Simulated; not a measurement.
Er(CH2SiH3)3 (C3H15ErSi3). The state is a quartet with charge 0. Geometry PBE-D4/def2-SVP; atoms count from 1.

```xyz
22

Er   -0.166    0.035    0.120
C     0.042    2.361   -0.369
Si   -0.644    2.803    1.283
H     1.092    2.694   -0.521
H    -0.586    2.702   -1.220
H    -0.965    1.397    1.917
H     0.295    3.398    2.298
H    -1.989    3.476    1.348
C     1.859   -1.038    0.631
Si    3.064   -1.129   -0.796
H     2.330   -0.496    1.486
H     1.617   -2.070    0.981
H     2.437   -1.866   -1.960
H     3.396    0.260   -1.294
H     4.386   -1.812   -0.517
C    -1.572   -1.213   -1.348
Si   -2.681   -1.671    0.051
H    -2.070   -0.602   -2.131
H    -1.062   -2.082   -1.818
H    -2.677   -3.103    0.514
H    -2.027   -0.928    1.276
H    -4.080   -1.115    0.067
```

In the def2 sets Er takes a core potential; there is no spin–orbit coupling. With an open 4f shell the SCF may have ended on a state above the lowest.

**Question.** Estimate the Mulliken populations from the PBE0/def2-TZVP orbitals of the program.

**Answer.** 
| atom | charge (e) | spin (α − β) | d electrons |
| --- | --- | --- | --- |
| Er1 | 1.00 | 3.04 | 11.17 |
| C2 | -0.70 | -0.01 | – |
| Si3 | 0.15 | 0.00 | – |
| H4 | 0.16 | 0.00 | – |
| H5 | 0.16 | 0.00 | – |
| H6 | -0.02 | 0.00 | – |
| H7 | -0.01 | 0.00 | – |
| H8 | -0.01 | 0.00 | – |
| C9 | -0.78 | -0.01 | – |
| Si10 | 0.14 | 0.00 | – |
| H11 | 0.15 | 0.00 | – |
| H12 | 0.15 | 0.00 | – |
| H13 | -0.04 | 0.00 | – |
| H14 | -0.04 | 0.00 | – |
| H15 | -0.04 | 0.00 | – |
| C16 | -0.70 | -0.01 | – |
| Si17 | 0.15 | 0.00 | – |
| H18 | 0.16 | 0.00 | – |
| H19 | 0.16 | 0.00 | – |
| H20 | -0.01 | 0.00 | – |
| H21 | -0.02 | 0.00 | – |
| H22 | -0.01 | 0.00 | – |
Mulliken values depend strongly on the basis.

**Question.** Where does the spin sit?

**Answer.** Summed by element: Er 3.04, C -0.03, Si -0.01, H 0.00, of 3 unpaired in all. Largest on single atoms: Er1 3.04, C9 -0.01, C16 -0.01.

**Question.** And the Mayer bond orders between heavy atoms (over 0.3)?

**Answer.** Er1–C2 0.68 (2.39 Å); Er1–C9 0.76 (2.35 Å); Er1–C16 0.68 (2.39 Å); C2–Si3 1.11 (1.84 Å); C9–Si10 1.06 (1.87 Å); C16–Si17 1.11 (1.84 Å).
